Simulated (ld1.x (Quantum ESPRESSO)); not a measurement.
**Building the TM potential for dysprosium (PBE, scalar-relativistic).**

- Element: dysprosium (Dy)
- Generator: ld1.x (Quantum ESPRESSO) 7.5
- Type: norm-conserving Troullier–Martins (Kleinman–Bylander form)
- Functional: PBE
- Relativity: scalar-relativistic
- Frozen core: [Kr] 4d10 5s2
- Valence charge: 18
- Reference configuration: 4f9 5p6 5d1 6s2 6p0
- Partial waves: 6s (bound): rc 3.60 bohr; 5d (bound): rc 0.70 bohr; 4f (bound): rc 0.70 bohr; 5p (bound): rc 1.80 bohr
- Local potential: the p channel
- Core correction: Bessel-smoothed model core inside 0.70 bohr

All-electron outer shells of the reference configuration (PBE, scalar-relativistic, ld1.x):

| shell | level (eV) | outermost node (bohr) | outermost maximum (bohr) |
| --- | --- | --- | --- |
| 4d | -160.08 | 0.26 | 0.53 |
| 5s | -52.83 | 0.63 | 1.14 |
| 5p | -28.51 | 0.67 | 1.30 |
| 4f | -9.19 | – | 0.53 |
| 6s | -4.26 | 1.54 | 3.31 |
| 5d | -2.31 | 0.76 | 1.91 |
| 6p | -1.33 | 1.86 | 4.47 |

**Question.** Does the generator finish with these settings?

**Answer.** No. ld1.x (Quantum ESPRESSO) 7.5 stopped with "run_pseudo: Errors in PS-KS equation": the pseudo-atom solver did not find the valence states with the expected number of nodes, which is the usual sign of a ghost state. The 5d radius of 0.70 bohr lies inside the outermost node of the all-electron wave at 0.76 bohr. Before that it printed "Warning: n=3, l=2 expected 0 nodes, found 1".

Timing: the calculation behind this lasted 1.3 s of wall time on one thread (processor not recorded).
